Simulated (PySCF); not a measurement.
## Vertical excitation energies

Compound: C7H9FO.
InChI=1S/C7H9FO/c8-7-4-1-2-5(7)6(9)3-4/h4-5,7H,1-3H2/t4-,5+,7-/m0/s1

Theory: PySCF, TDDFT CAM-B3LYP/def2-SVPD, vertical, gas phase, core orbitals frozen in the response. Geometry: PBE0-D3(BJ)/def2-SVP; no solvent, vibrations or thermal averaging.

What does the calculation give for the low-lying excited states?

```tsv
state	E (eV)	λ (nm)	f	|μ| (D)	main configurations (H = HOMO, L = LUMO)
S1	4.32	287.1	0.0001	0.09	H→L (92%)
S2	7.12	174.0	0.025	0.95	H→L+1 (78%), H→L+4 (9%)
S3	7.64	162.4	0.0088	0.55	H-1→L (75%), H-2→L (15%)
S4	7.83	158.3	0.079	1.63	H-2→L (62%), H-1→L (17%)
S5	7.96	155.8	0.0062	0.45	H→L+4 (53%), H→L+2 (26%), H→L+9 (8%)
S6	8.05	154.1	0.0063	0.45	H→L+3 (30%), H→L+2 (27%), H→L+6 (16%)
```

The lowest singlet comes at 287 nm (417 kJ/mol) in the ultraviolet; it is dark (f under 0.0005); its leading configuration is HOMO→LUMO (92%). The most intense listed level is S4 at 7.83 eV (158 nm, f = 0.079), 3.51 eV above S1. S1 has the pattern of n→π* at C=O. Weighted by f, the mean energy of these states is 7.69 eV. Orbital energies (eV): HOMO-3 -11.23, HOMO-2 -10.79, HOMO-1 -10.66, HOMO -8.74, LUMO 0.35, LUMO+1 1.18, LUMO+2 1.85. The oscillator strengths of these states sum to 0.124; summed over the whole spectrum of an exact calculation they would give the number of electrons, 68 (Thomas–Reiche–Kuhn). No computed singlet lies in the visible range (380 to 750 nm); the lowest, at 287 nm, stands 1.06 eV above its violet end (3.26 eV). Only the lowest 6 singlets were computed, as vertical energies without vibronic structure.

The TDDFT CAM-B3LYP/def2-SVPD run behind this (18 atoms in its input) took 1.7 min of wall time on one thread (processor not recorded).
